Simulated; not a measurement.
Dispersion coefficients C6 (hartree bohr^6) between ground-configuration atoms and ions, from the Casimir-Polder integral (3/pi) of alpha_A(iw) alpha_B(iw). All-electron calculation, scalar-relativistic Kohn-Sham, LDA (Slater exchange, VWN5 correlation), spin-unpolarised, spherical densities, finite nucleus; Fermi nuclear charge, rms radius of each element as measured or else 0.836 A^(1/3) + 0.57 fm. Program: a radial shooting solver on a logarithmic mesh with Libxc functionals. Response by self-consistent Sternheimer equations with the Hartree and adiabatic LDA kernel, the relativistic mass of each level held fixed and spin-orbit coupling left out. For heavy and open-shell atoms this level of theory can miss by tens of per cent.

C6     No+     Os     Be      O     Sc    O2+
No+  336.7
Os   433.9  564.0
Be   284.0  368.9  263.6
O    74.44  96.51  56.79  18.40
Sc   642.4  827.7  601.6  125.4   1390
O2+  24.49  31.30  17.27  6.325  38.18  2.272

Static polarisabilities (bohr^3): No+ ([Rn] 5f14 7s1) 41.04, Os ([Xe] 4f14 5d6 6s2) 49.88, Be ([He] 2s2) 43.77, O ([He] 2s2 2p4) 6.013, Sc ([Ar] 3d1 4s2) 114.2, O2+ ([He] 2s2 2p2) 1.666. The combination rule 2 Ca Cb / ((alpha_b/alpha_a) Ca + (alpha_a/alpha_b) Cb) gives 6.286 for O-O2+, against 6.325 from the integral.

Cost: 6 timed runs behind this took 0.07 to 0.99 s of wall time each (median 0.21 s), on one thread (processor not recorded).
